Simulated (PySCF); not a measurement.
CH₆O₂Si₂, SMILES O([SiH2][SiH3])C=O. Atoms are numbered in the order given.

```xyz
11

O      1.0724    -0.0158    -1.5213
C      1.8075     0.1131    -0.5805
O      1.4343     0.1662     0.6890
Si    -0.2082     0.0554     1.2233
Si    -1.7141    -0.1706    -0.5568
H      2.9099     0.2047    -0.6723
H     -0.4342     1.2985     2.0150
H     -0.2310    -1.1142     2.1481
H     -1.4825    -1.4403    -1.3006
H     -1.6722     1.0195    -1.4517
H     -3.0762    -0.2370     0.0712
```

Coordinates come from a PBE0-D3(BJ)/def2-SVP optimisation. This is a generated structure with no PubChem entry under its InChIKey; it may be hypothetical. The values are those of a single conformer.

Calculation: B3LYP/def2-TZVP (PySCF).

Atomic charges (e):

```csv
atom,Löwdin,meta-Löwdin
O1,___,-0.44
C2,___,0.43
O3,0.13,-0.54
Si4,___,0.62
Si5,0.12,0.26
H6,0.12,0.10
H7,-0.04,-0.09
H8,-0.04,-0.09
H9,___,-0.07
H10,___,-0.07
H11,___,-0.10
```

Task: Some entries are withheld; supply them. (Estimate from the structure and the level; the computed values follow.)

Result: 
- O1, Löwdin: 0.11
- C2, Löwdin: -0.47
- Si4, Löwdin: 0.18
- H9, Löwdin: -0.03
- H10, Löwdin: -0.03
- H11, Löwdin: -0.04

Task: Give the Mayer and Wiberg (Löwdin basis) orders of the bonds. (Estimate from the structure and the level; the computed values follow.)

Result: 
```
bond     Mayer  Wiberg
-------  -----  ------
O1–C2     1.98    2.74
C2–O3     1.19    1.84
O3–Si4    0.92    1.29
Si4–Si5   0.95    1.15
C2–H6     0.94    0.88
Si4–H7    0.93    0.94
Si4–H8    0.93    0.94
Si5–H9    0.94    0.96
Si5–H10   0.94    0.96
Si5–H11   0.93    0.95
```
